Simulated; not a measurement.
Mo4+, configuration [Kr] 4d2. Calculated with a radial shooting solver on a logarithmic mesh with Libxc functionals: non-relativistic Kohn-Sham, TASK exchange with Perdew-Wang LDA correlation, spin-polarised, spherical densities, point nucleus; open shells are filled with parallel spins first (spin-orbit coupling, left out, can overturn this in heavy ions); meta-GGA in the generalised Kohn-Sham scheme; relativity is left out, which matters for an element this heavy.

Normalised radial functions P(r) = r R(r), r in bohr:

r,4s up,4s down
0.003914,0.0991,0.1002
0.005839,0.1357,0.1371
0.008642,0.1765,0.1784
0.01289,0.2143,0.2167
0.01908,0.2282,0.2306
0.02846,0.1854,0.1874
0.04212,0.0533,0.0538
0.06284,-0.1699,-0.1717
0.093,-0.3641,-0.3680
0.1387,-0.3010,-0.3041
0.2053,0.1371,0.1389
0.3063,0.5783,0.5846
0.4533,0.3137,0.3155
0.6763,-0.5927,-0.6004
1.001,-1.1011,-1.1055
1.493,-0.7293,-0.7229
2.21,-0.2086,-0.2026
3.297,-0.0179,-0.0178
4.879,-0.0003,-0.0004

4s up: eigenvalue -111.66 eV, 3 radial nodes at r = 0.0469, 0.186, 0.527 bohr, <r> = 1.12 bohr, 90 % of the charge inside 1.63 bohr. 4s down: eigenvalue -109.29 eV, 3 radial nodes at r = 0.0469, 0.186, 0.527 bohr, <r> = 1.12 bohr, 90 % of the charge inside 1.62 bohr.

Empty levels of this run are not shown, since the potential may be unsettled where no density lies.

Timing: the run behind this took 0.13 s of wall time on one thread (processor not recorded).
